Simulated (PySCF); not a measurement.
**The 6-electron isoelectronic series, spin-free X2C**

All values are computed (PySCF 2.14, energy differences of UHF-based or UKS calculations, no spin-orbit coupling). Each ion has its own even-tempered basis scaled to its charge (17s10p5d5f for the first); frozen: nothing. Ionisation energies in eV.

```csv
ion,configuration,UHF,MP2 (all electrons),"NIST (with spin-orbit, Breit and QED)"
Ti¹⁶⁺,[He] 2s2 2p2 (3P),1131.3,1131.3,1130.2 ± 0.5 (s)
Se²⁸⁺,[He] 2s2 2p2 (3P),3133.1,3132.8,3146 ± 3 (s)
Kr³⁰⁺,[He] 2s2 2p2 (3P),3565.4,3565.0,3584 ± 4 (s)
W⁶⁸⁺,[He] 2s2 2p2 (3P),17483.8,17483.8,18476 ± 4 (s)
Ac⁸³⁺,[He] 2s2 2p2 (3P),26281.1,26281.5,28610 ± 190 (t)
Th⁸⁴⁺,[He] 2s2 2p2 (3P),26943.0,26943.4,29410 ± 200 (t)
```

Each ion has its own basis, which adds noise of up to about 0.1 % along the series.

NIST values marked (s) are semi-empirical, (t) theoretical. Open shells are high-spin determinants of the terms that Hund's rules give.

Spin-orbit coupling of the open shells is absent from the calculated values and included in NIST's; it grows fast with Z.
